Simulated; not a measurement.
Program: an electronic-structure code. Geometries: PBE0-D4/def2-TZVP. ΔE: electronic, gas phase. CCSD(T)/CBS adds triple-zeta CCSD(T) − MP2 to the extrapolated MP2 energy (def2 sets, frozen cores). This one scheme is used for every species. One conformer a species, not always the lowest.

Reaction (ligand exchange at the Si–N bond): `CC[SiH2]N` + H–F → `CC[SiH2]F` + NH₃

`CC[SiH2]N`:

```xyz
13

C    -0.940   -0.536   -1.622
C    -0.744   -0.428   -0.113
Si    0.859    0.409    0.365
N     0.985    0.524    2.080
H    -0.143   -1.125   -2.086
H    -1.889   -1.016   -1.874
H    -0.933    0.448   -2.098
H    -0.764   -1.418    0.355
H    -1.572    0.134    0.336
H     0.910    1.721   -0.357
H     2.038   -0.382   -0.086
H     0.299    1.046    2.602
H     1.895    0.623    2.499
```

H–F:

Cartesian coordinates in Å:
```
F -0.213 -0.248 -0.323
H 0.213 0.248 0.323
```

`CC[SiH2]F`:

```xyz
11

C    -0.754    0.798   -0.902
C     0.277    0.621    0.211
Si    0.567   -1.150    0.697
F    -0.812   -1.791    1.213
H    -1.729    0.405   -0.604
H    -0.888    1.851   -1.159
H    -0.454    0.272   -1.812
H     1.247    1.036   -0.091
H    -0.020    1.178    1.106
H     1.016   -1.961   -0.464
H     1.550   -1.260    1.805
```

NH₃:

Cartesian coordinates in Å:
```
N -0.247 -0.088 0.104
H -0.243 -0.089 -0.909
H -0.029 0.855 0.401
H 0.519 -0.678 0.404
```

```csv
species,SCS-MP2/def2-QZVPP energy (Eh)
`CC[SiH2]N`,-425.23920
H–F,-100.36288
`CC[SiH2]F`,-469.15826
NH₃,-56.47914
```

(1) Work out ΔE.

Largest T1 diagnostic among the species: 0.010.

## Answers

(1) ΔE = (-469.15826) + (-56.47914) − (-425.23920) − (-100.36288) = -0.03532 Eh = -92.7 kJ/mol. CCSD(T)/CBS gives -89.6 kJ/mol.

Leaving LDA and LC-ωPBE aside and taking each functional with its dispersion term where it has one, the values, not all of them listed here, spread over 15.4 kJ/mol, from B97M-V to revPBE-D4. LDA lies +7.7 kJ/mol from PBE without D4. The D4 term adds +5.5 kJ/mol with B3LYP and +3.0 kJ/mol with PBE0; it sums over pairs of atoms, weighted by their polarisabilities, and B3LYP, whose exchange is more repulsive, gets the larger term.

B3LYP here is the variant with VWN-RPA as its local correlation; programs differ in this.

Wall times of runs on species here (2 to 13 atoms): CCSD(T)/def2-QZVPP single point (3 runs), 0.75 to 43 s each on 2 threads, plus one NVIDIA H100 GPU for one of the runs; PBE0-D4/def2-TZVP relaxation (4 runs), 0.76 to 25 s each on 2 to 4 threads, plus one NVIDIA H100 GPU for one of the runs; MP2/def2-QZVPP single point, 23 s on 4 threads; PBE0-D4/def2-TZVP vibrational analysis (4 runs), 1.2 s to 2.2 min each on 2 to 4 threads, plus one NVIDIA H100 GPU for one of the runs. They ran on AMD EPYC 7R13 or Arm Neoverse V1 (where recorded). Some hosts and some GPUs were shared, and the program was a development build.
